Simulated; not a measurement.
Reactions of FH$_{3}$NNbO$_{2}$ (`[NH2][Nb](=[O])([OH])[F]`).

Program: an electronic-structure code. Geometries: PBE0-D4/def2-TZVP. ΔE: electronic, gas phase. CCSD(T)/CBS is the MP2 limit (def2-TZVPP, def2-QZVPP) plus CCSD(T) − MP2 in def2-TZVPP, frozen cores. This one scheme is used for every species. Elements past krypton have def2 core potentials. For Nb outer-core shells are correlated without core-valence functions, which leaves a few kJ/mol of doubt a bond. Each species was taken in one conformer, which may not be the lowest.

**Question.** Order these by ΔE at CCSD(T)/CBS, lowest first. (Estimate.)
A. `[NH2][Nb](=[O])([OH])[F]` + HCl → `[O]=[Nb]([OH])([F])[Cl]` + NH₃
B. `[NH2][Nb](=[O])([OH])[F]` + CH₄ → `[CH3][Nb](=[O])([OH])[F]` + NH₃
C. `[NH2][Nb](=[O])([OH])[F]` + HCl → `[NH2][Nb](=[O])([OH])[Cl]` + H–F
D. `[NH2][Nb](=[O])([OH])[F]` + NH₃ → `[NH2][Nb]([NH2])(=[O])[F]` + H₂O
E. `[NH2][Nb](=[O])([OH])[F]` + H₂O → `[O]=[Nb]([OH])([OH])[F]` + NH₃
F. `[NH2][Nb](=[O])([OH])[F]` → `[NH]=[Nb]([OH])([OH])[F]`
G. `[NH2][Nb](=[O])([OH])[F]` + `NB(S)Cl` → `[NH2][Nb]([NH2])(=[O])[F]` + `OB(S)Cl`

**Answer.** A (-69.4 kJ/mol), E (-41.4 kJ/mol), C (+6.5 kJ/mol), G (+31.7 kJ/mol), D (+45.1 kJ/mol), F (+54.9 kJ/mol), B (+102.9 kJ/mol).

Largest T1 diagnostic: 0.022, for `[O]=[Nb]([OH])([OH])[F]`.

Wall-clock times of runs on species here: PBE0-D4/def2-TZVP vibrational analysis (14 runs), 0.8 s to 3.2 min each. They ran on 2 to 4 threads of various AMD EPYC, Arm Neoverse and Intel Xeon processors (where recorded), plus one NVIDIA H100 GPU for one of the runs. Some shared hosts and GPUs; development build.
